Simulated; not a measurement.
Cu(IH)(SiH3) (C₃H₇CuN₂Si). Charge 0, multiplicity 1. Geometry r2SCAN-D4/def2-SVP, basis def2-TZVP.

| run | HOMO (eV) | LUMO (eV) |
| --- | --- | --- |
| A | -7.66 | 1.17 |
| B | -4.58 | -1.51 |
| C | -4.72 | -1.65 |
| D | -4.84 | -1.49 |
| E | -5.59 | -0.71 |

The runs used BLYP, PBE, PBE0, r2SCAN, ωB97M-V. Estimate which is which.

A ωB97M-V (range-separated); B BLYP (0 % exact exchange); C PBE (0 % exact exchange); D r2SCAN (0 % exact exchange); E PBE0 (25 % exact exchange). Exact exchange lowers occupied and raises empty levels; among semilocal functionals meta-GGAs tend to open the gap a little, and such runs are hard to tell apart. The gap grows from 3.06 eV (BLYP) to 8.83 eV (ωB97M-V).

Timing: 5 timed runs behind this (inputs of 14 atoms) took 7 to 31 s of wall time each (median 12 s), on 4 threads of Arm Neoverse N1. The hosts were shared with other jobs. The program was a development build.
